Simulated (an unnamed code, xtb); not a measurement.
Isomers of C5H5FN2 in order of energy

9 gas-phase structures of C5H5FN2, from a drawn sample of its isomers (lower ones may exist). Each was relaxed with GFN2-xTB; where two conformers were screened, the lower at r2SCAN-D4/def2-SVP is listed:

A. `C=Cc1[nH]cnc1F`, a singlet
B. `Cc1ncc(F)cn1`, a singlet
C. `Cc1cncnc1F`, a singlet
D. `C=Cn1cc(F)cn1`, a singlet
E. `Cc1nccnc1F`, a singlet
F. `FCc1cnccn1`, a singlet
G. `[H]/N=C1/C=CNC=C1F`, a singlet
H. `C=Cn1ccc(F)n1`, a singlet
I. `Cc1ncncc1F`, a singlet

**Question.** Which do you expect lowest at r2SCAN-D4/def2-SVP, and how would the others follow?

**Answer.** Calculated order at r2SCAN-D4/def2-SVP: C (0.000), E (0.165), I (0.305), B (0.351), F (0.713), A (0.718), G (0.894), H (1.448), D (1.724) eV. Less than 1 kcal/mol parts F and A, so the order within that pair means little.

Energies above the lowest of each column, in eV; the last columns are at B3LYP/def2-SVP geometries and were run for some of them only (a dash: not run or not comparable):

```
structure  GFN2-xTB  HF/STO-3G  r2SCAN-D4/def2-SVP  B3LYP/def2-SVP  CCSD(T)/def2-SVP + ΔMP2/def2-TZVPP
        C     0.000      0.000               0.000           0.000                               0.000
        E     0.217      0.125               0.165           0.159                               0.206
        I     0.118      0.168               0.305           0.279                               0.285
        B     0.112      0.166               0.351           0.311                               0.328
        F     0.575      0.628               0.713           0.618                                   –
        A     0.551      1.172               0.718           0.717                                   –
        G     1.030      1.833               0.894               –                                   –
        H     0.897      1.579               1.448               –                                   –
        D     1.004      1.738               1.724               –                                   –
```

Every level run on C puts it lowest or level with the lowest. Flexible structures stand in one conformer each, not always the lowest. Frequencies (GFN2-xTB) were run for B, C, E, I alone. ΔMP2 is the change of the MP2 energy from the smaller to the larger basis.

Over these structures GFN2-xTB departs from r2SCAN-D4/def2-SVP by 0.201 eV on average once a common shift is removed. The r2SCAN-D4/def2-SVP energy: about 1.9 s on a shared host (unnamed code).

Hardware for the timed runs behind this: 4 threads of Arm Neoverse V1. The machines were shared with other jobs. The unnamed code was a development build.
